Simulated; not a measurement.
The numbers below are computed, except where a source is named.
Species: I+. Configuration: [Kr] 4d9 5s2 5p4 6p1 (not the ground configuration).

Code: a radial shooting solver on a logarithmic mesh with Libxc functionals. Model: non-relativistic Kohn-Sham, LDA (Slater exchange, Perdew-Zunger correlation), spin-polarised, spherical densities, point nucleus; open shells are filled with parallel spins first (spin-orbit coupling, left out, can overturn this in heavy ions); relativity is left out, which matters for an element this heavy.

Energy parts (hartree):
| part | energy |
|---|---|
| total | -6912.02308 |
| kinetic | 6908.44529 |
| electron-nucleus | -16372.56462 |
| Hartree | 2721.69214 |
| exchange-correlation | -169.59589 |

Orbitals (lengths in bohr, moments of r in powers of bohr; r(90%) holds 90 % of the orbital's charge):
orbital  occ.  eigenvalue (hartree)  r(90%)      <r>   <1/r>
1s up       1             -1162.720  0.0510  0.02870   52.43
1s down     1             -1162.716  0.0510  0.02870   52.43
2s up       1             -176.0281   0.190   0.1236   12.03
2s down     1             -176.0127   0.190   0.1236   12.03
2p up       3             -165.5567   0.170   0.1052   12.05
2p down     3             -165.5432   0.170   0.1052   12.05
3s up       1             -36.16986   0.481   0.3284   4.386
3s down     1             -36.15759   0.481   0.3283   4.386
3p up       3             -31.75895   0.477   0.3186   4.315
3p down     3             -31.74595   0.477   0.3185   4.316
3d up       5             -23.53501   0.453   0.2890   4.187
3d down     5             -23.51951   0.453   0.2889   4.187
4s up       1              -6.98282    1.10   0.7658   1.807
4s down     1              -6.93910    1.10   0.7658   1.807
4p up       3              -5.43031    1.17   0.7984   1.708
4p down     3              -5.38646    1.17   0.7982   1.708
4d up       5              -2.76845    1.36   0.8961   1.477
4d down     4              -2.72367    1.36   0.8953   1.479
5s up       1              -1.18564    2.71    1.886  0.6917
5s down     1              -1.13010    2.73    1.893  0.6901
5p up       3              -0.80110    3.14    2.151  0.6021
5p down     1              -0.74835    3.17    2.170  0.5972
6p up       1              -0.20326    7.98    5.613  0.2239
6p down     0              -0.17540    8.39    5.837  0.2163

The highest occupied level is 6p up at -5.531 eV. The spin density at the nucleus is -0.4178 e/bohr^3 (1s -0.1836, 2s -0.2291, 3s -0.1405, 4s 0.0340, 5s 0.1015). The electron density at the nucleus is 1.049e+05 e/bohr^3. Virial ratio -V/T = 2.00052.

Timing: the calculation behind this needed 0.25 s (wall time) on one thread (processor not recorded).
